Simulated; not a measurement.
One change: `C[N](C)[GaH2]` becomes `C[N](C)[Sn][OH]`.

PBE0-D4/def2-TZVP geometries, multiplicity 1. Each molecule was computed in one conformer, which needn't be the lowest.

Elements past krypton have def2 core potentials. Scalar relativity is left out up to krypton.

| property | `C[N](C)[GaH2]` |
| --- | --- |
| LUMO energy (ωB97M-V/def2-TZVPP) / eV | 0.82 |
| HOMO–LUMO gap (B3LYP/def2-TZVPP) / eV | 5.08 |
| LUMO energy (B3LYP/def2-TZVPP) / eV | -1.09 |
| LUMO energy (PBE0/def2-TZVPP) / eV | -0.83 |
| HOMO energy (PBE0/def2-TZVPP) / eV | -6.34 |
| size of the dipole moment (PBE/def2-TZVPP) / D | 1.00 |

(1) What does the change do to each property? (Estimate.)

## Answers

(1) The program gave:
```
                                      property  `C[N](C)[Sn][OH]`  shift
         LUMO energy (ωB97M-V/def2-TZVPP) / eV               0.08  -0.74
         HOMO–LUMO gap (B3LYP/def2-TZVPP) / eV               4.36  -0.72
           LUMO energy (B3LYP/def2-TZVPP) / eV              -1.78  -0.69
            LUMO energy (PBE0/def2-TZVPP) / eV              -1.56  -0.73
            HOMO energy (PBE0/def2-TZVPP) / eV              -6.34   0.00
size of the dipole moment (PBE/def2-TZVPP) / D               2.24   1.24
```

Dipoles are sizes alone; their direction can turn.

B3LYP here is the variant with VWN-RPA as its local correlation; programs differ in this.

Positive LUMOs are unbound, so they and the gaps depend on the basis.

Wall-clock times of runs on species here (12 atoms): PBE0-D4/def2-TZVPP single point (2 runs), 3.2 to 4.2 s each; B97M-V/def2-TZVPP single point (2 runs), 11 to 14 s each; wB97M-V/def2-TZVPP single point (2 runs), 13 to 17 s each; PBE0-D4/def2-TZVP relaxation (2 runs), 25 to 51 s each; PBE0-D4/def2-TZVP vibrational analysis (2 runs), 2.8 to 4.2 min each. They ran on 4 threads of Arm Neoverse V1. The hosts were shared with other jobs. The program was a development build.
